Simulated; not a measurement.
CH$_{4}$BOSb. Charge 0, multiplicity 1. Sb takes the def2 core potential. The bonds changed during the relaxation, so this is another structure than the one it started from.

Z-matrix (Å, degrees):
```
C
B 1 1.490
O 1 1.333 2 122.4
H 1 1.090 2 122.9 3 178.2
Sb 2 2.118 1 100.5 3 -132.9
H 2 1.190 1 126.3 3 16.6
H 3 0.963 1 110.9 2 172.3
H 5 1.715 2 95.9 1 -33.3
```

(1) What are the harmonic wavenumbers in cm⁻¹ at PBE0-D4/def2-TZVP (finite differences of forces, unscaled)? (Best estimate.)

(2) Is this a minimum?

(3) Give the ideal-gas thermochemistry at 298.15 K and 1 bar (rigid rotor, harmonic oscillator; point group C1, symmetry number 1).

(4) Rotational constants (cm⁻¹)?

Answers

(1) The program gave: 78, 318, 355, 431, 527, 584, 687, 754, 881, 927, 1077, 1255, 1290, 1502, 1929, 2669, 3141, 3819.

(2) Yes, all 18 modes are real.

(3) Zero-point energy 132.9 kJ/mol; H(298) − E = 149.6 kJ/mol; entropy 321.6 J/(mol·K), of which translation 172.5, rotation 110.1, vibration 39.0; G(298) − E = 53.7 kJ/mol. Modes under 100 cm⁻¹ are hindered rotations or soft bends, so the harmonic entropy is rough.

(4) 0.6473, 0.05344, 0.05109.

Wall times of runs on this molecule (8 atoms): PBE0-D4/def2-TZVP relaxation, 51 s; PBE0-D4/def2-TZVP vibrational analysis, 2 min. They ran on 2 threads of Arm Neoverse V2. The hosts were shared with other jobs. The program was a development build.
